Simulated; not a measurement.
Values are calculated unless marked as measured or tabulated.
Hs2.5+, configuration [Rn] 5f14 7s(up 0.5, down 0.5) 6d(up 4, down 0.5) (fractional occupations, a model configuration).

Level of theory: scalar-relativistic Kohn-Sham, r2SCAN, spin-polarised, spherical densities, finite nucleus; meta-GGA in the generalised Kohn-Sham scheme; Fermi nuclear charge, rms radius 5.97 fm (estimated from 0.836 A^(1/3) + 0.57 fm) (a radial shooting solver on a logarithmic mesh with Libxc functionals).

Energy parts (eV):
| part | energy |
|---|---|
| total | -1157274.63 |
| kinetic | 1486473.70 |
| electron-nucleus | -3041115.58 |
| Hartree | 414655.47 |
| exchange-correlation | -17288.23 |

Orbitals (lengths in bohr, moments of r in powers of bohr; r(90%) holds 90 % of the orbital's charge):
| orbital | occ. | eigenvalue (eV) | r(90%) |
|---|---|---|---|
| 1s down | 1 | -174326.9 | 0.0199 |
| 1s up | 1 | -174326.9 | 0.0199 |
| 2s up | 1 | -34921.50 | 0.0696 |
| 2s down | 1 | -34921.34 | 0.0696 |
| 2p up | 3 | -26908.93 | 0.0717 |
| 2p down | 3 | -26908.79 | 0.0717 |
| 3s up | 1 | -9295.434 | 0.169 |
| 3s down | 1 | -9295.417 | 0.169 |
| 3p up | 3 | -7140.187 | 0.185 |
| 3p down | 3 | -7140.165 | 0.185 |
| 3d up | 5 | -5723.641 | 0.175 |
| 3d down | 5 | -5723.551 | 0.175 |
| 4s up | 1 | -2622.076 | 0.350 |
| 4s down | 1 | -2621.978 | 0.350 |
| 4p up | 3 | -1922.090 | 0.391 |
| 4p down | 3 | -1922.026 | 0.391 |
| 4d up | 5 | -1380.015 | 0.413 |
| 4d down | 5 | -1379.920 | 0.413 |
| 4f up | 7 | -862.0656 | 0.408 |
| 4f down | 7 | -861.9642 | 0.408 |
| 5s up | 1 | -670.1922 | 0.688 |
| 5s down | 1 | -669.8676 | 0.688 |
| 5p up | 3 | -441.7858 | 0.794 |
| 5p down | 3 | -441.5306 | 0.794 |
| 5d up | 5 | -247.9168 | 0.920 |
| 5d down | 5 | -247.7159 | 0.919 |
| 6s up | 1 | -132.3064 | 1.46 |
| 6s down | 1 | -131.2885 | 1.44 |
| 6p up | 3 | -74.5837 | 1.85 |
| 6p down | 3 | -72.2298 | 1.82 |
| 5f up | 7 | -69.4827 | 1.23 |
| 5f down | 7 | -69.0045 | 1.21 |
| 6d up | 4 | -29.8119 | 2.70 |
| 7s up | 0.5 | -29.4928 | 3.39 |
| 7s down | 0.5 | -26.9761 | 3.54 |
| 6d down | 0.5 | -26.6758 | 2.78 |

The highest occupied level is 6d down at -26.676 eV. The density falls to 0.001 e/bohr^3 at r = 3.85 bohr. Summed over all electrons, <r^2> = 57.96 bohr^2, which gives a Langevin (diamagnetic) susceptibility term of -45.9 x 10^-6 cm^3/mol. The electron density at the nucleus is 2.819e+07 e/bohr^3 (large components only). The spin density at the nucleus is -72.1 e/bohr^3 (1s 0.3, 2s -12.9, 3s 6.7, 4s 14.1, 5s 0.1, 6s -187.7, 7s 107.3). Spin moment in Bohr magnetons: 3.5.

Cost: the calculation behind this took 0.44 s of wall time on one thread (processor not recorded).
